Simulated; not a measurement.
Species: the osmium ion Os2+. Configuration: [Xe] 4f14 5d6 (the NIST ground configuration). Calculated with a radial shooting solver on a logarithmic mesh with Libxc functionals: scalar-relativistic Kohn-Sham, PBE, spin-polarised, spherical densities, finite nucleus; open shells are filled with parallel spins first (spin-orbit coupling, left out, can overturn this in heavy ions); Fermi nuclear charge, rms radius 5.4126 fm.

Radial electron density D(r) = 4 pi r^2 rho(r):

| r (bohr) | D(r) (e/bohr) | spin D(r) |
|---|---|---|
| 0.0019 | 22.02 | -0.000245 |
| 0.002554 | 32.59 | -0.000359 |
| 0.003461 | 47.02 | -0.000510 |
| 0.004654 | 64.10 | -0.000684 |
| 0.006307 | 82.63 | -0.000872 |
| 0.00848 | 97.57 | -0.00104 |
| 0.01149 | 104.5 | -0.00123 |
| 0.01558 | 100.7 | -0.00150 |
| 0.02094 | 93.38 | -0.00167 |
| 0.02838 | 97.42 | 0.000348 |
| 0.03816 | 119.7 | 0.0124 |
| 0.05171 | 140.4 | 0.0542 |
| 0.07008 | 129.3 | 0.144 |
| 0.09422 | 109.2 | 0.241 |
| 0.1277 | 122.0 | 0.221 |
| 0.1717 | 124.6 | 0.0358 |
| 0.2327 | 81.44 | 0.0130 |
| 0.3153 | 71.24 | 0.388 |
| 0.424 | 80.57 | 0.422 |
| 0.5746 | 51.26 | -0.0386 |
| 0.7725 | 25.51 | 0.503 |
| 1.047 | 17.05 | 2.20 |
| 1.408 | 10.09 | 2.91 |
| 1.908 | 4.093 | 1.96 |
| 2.586 | 1.199 | 0.716 |
| 3.476 | 0.2324 | 0.141 |
| 4.711 | 0.02022 | 0.0111 |
| 6.334 | 0.0006228 | 0.000276 |

D(r) has 4 maxima, at r = 0.0120, 0.0547, 0.152, 0.401 bohr, and minima at 0.0231, 0.0981, 0.282 bohr, inside which lie 1.90, 11.02, 29.86 electrons.

Timing: the run behind this took 0.39 s of wall time on one thread (processor not recorded).
